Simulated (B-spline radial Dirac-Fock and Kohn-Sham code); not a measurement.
**Es⁷⁺: non-radiative channels of the N3 vacancy**

System: Es⁷⁺, 1s2 2s2 2p6 3s2 3p6 3d10 4s2 4p6 4d10 4f14 5s2 5p6 5d10 5f6 6s2 6p6.

Input of the calculation (task.json; shells as n, l, electrons):

```json
{"items": [{
  "Z": 99,
  "q": 7,
  "cfg": [[1, 0, 2], [2, 0, 2], [2, 1, 6], [3, 0, 2], [3, 1, 6], [3, 2, 10], [4, 0, 2], [4, 1, 6], [4, 2, 10], [4, 3, 14], [5, 0, 2], [5, 1, 6], [5, 2, 10], [5, 3, 6], [6, 0, 2], [6, 1, 6]],
  "A": 252,
  "rrms": 5.8505,
  "do": ["binding", "quiet", "decay"],
  "holes": ["K", "L1", "L2", "L3", "M1", "M2", "M3", "M4", "M5", "N1", "N2", "N3", "N4", "N5", "N6", "N7"]
}]}
```

Command: `python xray_run.py task.json out`

Model: one-electron (LDA, Dirac) transition rates at Dirac-Fock energies. Program: a B-spline atomic structure program. Kinetic energies are configuration averages from the vacuum level; the two-hole energies are estimated from single-hole states.

```
transition  kinetic energy (eV)  width (meV)  share (%)
   N3-N4O4                15.71          215        2.7
   N3-N4O5                29.54          316        3.9
   N3-N5O4                78.23         1340       16.6
   N3-N5O5                93.19         1600       19.9
   N3-N5P1                183.5          289        3.6
   N3-N7O1                199.3          264        3.3
   N3-N5P2                214.7          283        3.5
   N3-N5P3                236.3          269        3.3
   N3-N6O3                358.4          554        6.9
   N3-N7O3                375.4          672        8.3
```

Coster-Kronig rates are the weakest part of this model and often come out 1.5 to 2.5 times too large. The listed channels hold 72 % of the non-radiative rate. Summed by principal shells, of 8.05 eV in all: NNO 74.2 %, NNP 16.0 %, NOO 7.4 %, NOP 1.5 %, NNN 0.8 %.
